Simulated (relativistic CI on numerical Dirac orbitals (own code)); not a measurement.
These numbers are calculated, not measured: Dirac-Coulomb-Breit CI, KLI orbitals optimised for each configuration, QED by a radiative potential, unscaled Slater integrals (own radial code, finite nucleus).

Configuration list (outside the closed core [Ne]): 3s²3p⁶3d⁵, 3s²3p⁵3d⁶, 3s²3p⁴3d⁷, 3s3p⁶3d⁶, 3p⁶3d⁷, 3s3p⁵3d⁷, 3s²3p⁶3d⁴4s, 3s²3p⁶3d⁴4p, 3s²3p⁴3d⁶4s, 3s²3p⁶3d⁴4d, 3s²3p⁴3d⁶4p, 3s²3p⁵3d⁵4s, 3s²3p⁶3d⁴4f, 3s3p⁵3d⁶4s, 3s²3p⁵3d⁵4p, 3s3p⁵3d⁶4p, 3s²3p⁶3d³4s², 3s3p⁶3d⁵4s, 3s²3p⁶3d³4s4p, 3p⁶3d⁶4p. Levels of other configurations are missing.

At this charge energies of transitions that change n are usually good to better than 1 %, and those within a shell (Δn = 0) to a few per cent.

Outline of the computed level scheme of Ac LXVII. Lowest level of each configuration: 3s²3p⁶3d⁵ ²D5/2 at 0.000 eV; 3s²3p⁵3d⁶ ⁴G°11/2 at 561.362 eV.

Some strong electric-dipole decays among the lowest 45 levels: 3s²3p⁵3d⁶ ²D°5/2 → 3s²3p⁶3d⁵ ²D5/2 (3.9e+12 s⁻¹); 3s²3p⁵3d⁶ ²P°3/2 → 3s²3p⁶3d⁵ ²D5/2 (3.5e+12 s⁻¹); 3s²3p⁵3d⁶ ⁴D°7/2 → 3s²3p⁶3d⁵ ²D5/2 (1.2e+12 s⁻¹); 3s²3p⁵3d⁶ ⁴D°7/2 → 3s²3p⁶3d⁵ ²D5/2 (3.0e+11 s⁻¹); 3s²3p⁵3d⁶ ²P°3/2 → 3s²3p⁶3d⁵ ²D5/2 (3.1e+10 s⁻¹); 3s²3p⁵3d⁶ ²P°1/2 → 3s²3p⁶3d⁵ ⁴D3/2 (2.8e+10 s⁻¹); 3s²3p⁵3d⁶ ⁴G°11/2 → 3s²3p⁶3d⁵ ²H11/2 (2.2e+10 s⁻¹); 3s²3p⁵3d⁶ ⁴D°7/2 → 3s²3p⁶3d⁵ ²G9/2 (2.1e+10 s⁻¹).

LS names give the leading component of a level, which can be under half, so a name can repeat, a term be missing and a line seem to break the LS rules.

Cost: the run behind this needed 19 s on one thread (processor not recorded).
